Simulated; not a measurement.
**Molecular dynamics of CH₈BNS**

The input (input.yaml):

```yaml
crystal:
  periodic: [false, false, false]
  atoms:
    - { symbol: B, position_ang: [0.009797, 0.291436, 0.083194] }
    - { symbol: H, position_ang: [-0.175294, -0.333596, 1.23111] }
    - { symbol: "N", position_ang: [1.39764, 0.014188, -0.312939] }
    - { symbol: H, position_ang: [1.604558, -0.977983, -0.396414] }
    - { symbol: H, position_ang: [1.645437, 0.457764, -1.194281] }
    - { symbol: C, position_ang: [-1.329957, 0.133049, -0.761006] }
    - { symbol: H, position_ang: [-1.467141, -0.910618, -1.073778] }
    - { symbol: H, position_ang: [-2.234833, 0.434188, -0.2185] }
    - { symbol: H, position_ang: [-1.277289, 0.743641, -1.671654] }
    - { symbol: S, position_ang: [-0.050735, 2.255939, 0.899715] }
    - { symbol: H, position_ang: [1.257823, 2.278519, 1.232382] }
    - { symbol: H, position_ang: [-0.150004, 0.678673, 1.444572] }
basis:
  gaussian: { orbitals: "6-31G*" }
hamiltonian:
  xc: b3lyp
  dispersion: d4
md:
  timestep: 0.5
  n_steps: 200
  ensemble: nve
  temperature: 100.0
  initial_velocities: maxwell_boltzmann
  seed: 10383
```

Command:

```bash
$ dft run input.yaml --threads 2 --pin off --max-ram 3072MiB --backend cpu --events-out ev --progress --plain --runs-dir out
```

It starts at the highest image of a converged band. Of that band: A structure lower than the first end lies on the path between it and the top, so the climb from that side starts below the end, which may itself be a saddle point or a shallow side well. Neighbouring images differ by up to 1.3 eV, so the band resolves the path poorly. A vibrational analysis at the climbing image gives one clearly imaginary mode, 929i cm⁻¹: a first-order saddle point.

Output, in part (step lines, the closing report, with atoms numbered from 0):

```
md step     0: t =     0.00 fs  T =   100.0 K  F+E_penalty+E_count = -14169.03243028 eV  E_kin = 0.129260 eV  conserved = -14168.90317028 eV  (26 SCF iters)
[... lines left out ...]
Total energy: -14170.36664218 eV, -520.7513690807 hartree
Atom 0 at     0.030647     0.685117     0.024794 Å, force    -1.071797     0.580170    -1.308221 eV/Å
Atom 1 at    -1.263631    -5.721368     4.383660 Å, force    -0.170810    -0.051303    -0.254490 eV/Å
Atom 2 at     1.241102     0.216379    -0.416302 Å, force     1.474303    -0.003422     0.368168 eV/Å
Atom 3 at     1.494510    -0.735839    -0.619167 Å, force     0.187893     0.065679    -0.403111 eV/Å
Atom 4 at     1.938195     0.947176    -0.390288 Å, force     0.964039    -0.950213     0.059260 eV/Å
Atom 5 at    -1.245520     0.213016    -0.734950 Å, force    -1.108251    -0.658201     0.191338 eV/Å
Atom 6 at    -1.528852    -0.834872    -0.650714 Å, force     0.102245    -0.423417     0.168412 eV/Å
Atom 7 at    -2.161060     0.770674    -0.522846 Å, force     0.003324     0.165294    -0.055955 eV/Å
Atom 8 at    -0.970560     0.339588    -1.794745 Å, force    -0.217426     0.212619     0.185889 eV/Å
Atom 9 at     0.017374     2.337622     0.746484 Å, force    -0.271957     1.029317     0.508718 eV/Å
Atom 10 at     1.334042     2.622973     0.587923 Å, force    -0.062387    -0.017955     0.285668 eV/Å
Atom 11 at    -0.860118    -5.600101     4.985346 Å, force     0.170825     0.051433     0.254323 eV/Å
Dipole moment:     0.423792    -0.344162    -0.198699 e Å
```

The steps, from the saved trajectory:

```csv
time (fs),T (K),potential energy less start (eV),conserved less start (meV/atom)
0,100,0.000,0.00
3,72,0.037,0.02
6,52,0.062,0.02
9,51,0.064,0.03
12,81,0.025,0.02
15,120,-0.026,0.02
18,189,-0.115,0.02
21,295,-0.252,0.03
24,448,-0.450,0.02
27,642,-0.701,0.02
30,863,-0.987,0.01
33,1051,-1.229,-0.01
36,1159,-1.369,-0.01
39,1193,-1.413,0.00
42,1203,-1.426,0.01
45,1234,-1.465,0.01
48,1300,-1.551,0.00
51,1376,-1.650,-0.03
54,1387,-1.664,-0.05
57,1259,-1.498,-0.03
60,1059,-1.239,0.02
63,937,-1.082,0.03
66,929,-1.072,0.01
69,991,-1.152,-0.01
72,1054,-1.233,0.00
75,1088,-1.278,-0.03
78,1030,-1.202,0.02
81,1057,-1.237,0.02
84,1218,-1.446,-0.02
87,1353,-1.621,-0.04
90,1368,-1.640,-0.01
93,1345,-1.609,-0.02
96,1271,-1.514,-0.02
99,1173,-1.387,-0.03
```

All steps were run. The conserved energy stayed within 0.05 meV per atom of its start (net change -0.025 meV per atom), so the integration is sound. The kinetic energy rose, since the run started high on the potential surface and went downhill. It ends in pieces (CH6BNS + H2), so much of that is their flight and rotation, not heat. A run of 0.1 ps of so small a system gives no equilibrium averages. The orbitals stay closed-shell, which can raise the energy where a bond breaks towards radicals; this wasn't checked here.

Between its relaxed ends the band would form B1–S10, H2–H12 and break B1–H2, S10–H12. These pairs go: B1–S10 2.13 → 1.80 Å, H2–H12 1.03 → 0.73 Å, B1–H2 1.32 → 7.86 Å, S10–H12 1.67 → 9.04 Å. In the last frame they stand as after the step (other bonds may differ from the relaxed reactants and products). Also parted: B1–H12 1.42 → 8.06 Å. It ends as CH6BNS + H2. Pairs count as bonded within 1.25 times the sum of covalent radii (0.12 Å more for H–H).

Last frame:

```xyz
12
Properties=species:S:1:pos:R:3
B 0.031 0.685 0.025
H -1.264 -5.721 4.384
N 1.241 0.216 -0.416
H 1.494 -0.736 -0.619
H 1.938 0.947 -0.390
C -1.246 0.213 -0.735
H -1.529 -0.835 -0.651
H -2.161 0.771 -0.523
H -0.971 0.340 -1.795
S 0.017 2.338 0.747
H 1.334 2.623 0.588
H -0.860 -5.600 4.985
```

Run time: 6.7 min on 2 threads of Arm Neoverse V1, on a shared host, peak memory 0.16 GiB.
